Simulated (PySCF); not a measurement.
How methods differ on the ionisation energy of Po²⁺

Po²⁺ [Xe] 4f14 5d10 6s2 6p2 (3P) → Po³⁺ [Xe] 4f14 5d10 6s2 6p1 (2P), as a difference of total energies. All numbers are calculated (PySCF 2.14, the spin-free X2C one-electron Hamiltonian (Gaussian nucleus), in x2c-QZVPPall). The calculations carry no spin-orbit coupling.

```csv
method,ionisation energy (eV)
UHF,25.629
TPSS,26.072
MN15,26.360
```

Spin-orbit coupling is strong in these open shells (close to jj coupling). The scalar numbers leave it out and a first-order estimate fails, so it can dominate the gap to the real levels.

For comparison: 27.3 ± 0.7 eV (semi-empirical (NIST evaluation); NIST Atomic Spectra Database, ionization energies).
